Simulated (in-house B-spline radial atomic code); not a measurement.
Ionising the protactinium ion Pa³⁺ with different functionals

Computed with an all-electron radial atomic-structure program (B-spline basis): scalar-relativistic (spin-free X2C) Hamiltonian, Fermi nucleus of rms radius 5.69952 fm, spin-polarised at highest spin, spherical fractional occupations for the functionals, and exact exchange of hybrids averaged over the configuration. The ionisation energy is the difference of two self-consistent energies, [Rn] 5f2 → [Rn] 5f1, without Breit or QED terms; ε is the level of the shell that loses the electron (its least bound occupied spin orbital). There is no spin-orbit coupling in this Hamiltonian.

```
   method                    rung  ΔSCF (eV)  -ε(5f) (eV)
     PBE0           global hybrid      30.93        26.29
    B3LYP           global hybrid      30.95        25.92
    TPSSh           global hybrid      30.96        25.14
BHandHLYP           global hybrid          ?            ?
  r2SCAN0           global hybrid      30.65        26.05
    B97-1           global hybrid          ?            ?
    HSE06  range-separated hybrid      30.89        25.85
    wB97X  range-separated hybrid      30.72        28.71
CAM-B3LYP  range-separated hybrid      30.83        27.68
  LC-wPBE  range-separated hybrid      30.93        29.17
```

Q: What does BHandHLYP give?

A: ΔSCF 30.32 eV, and -ε(5f) = 27.69 eV.

Q: What does B97-1 give?

A: ΔSCF 30.94 eV, and -ε(5f) = 25.97 eV.

Q: Among the functionals, which spreads more, the ΔSCF values or the orbital energies?

A: The orbital energies: ΔSCF values span about 0.64 eV and the orbital energies 4.03 eV; here energy differences depend much less on the functional than eigenvalues do.

Q: How do they compare with the NIST value?

A: NIST lists 30.9 eV ± 0.4 (semi-empirical, ground level to ground level). Errors run from -0.58 to +0.06 eV; all lie within about twice that uncertainty, so the table can't rank the methods.

Timing: 10 timed runs behind this took 0.84 to 7.8 s of wall time each (median 1 s), on one thread (processor not recorded).
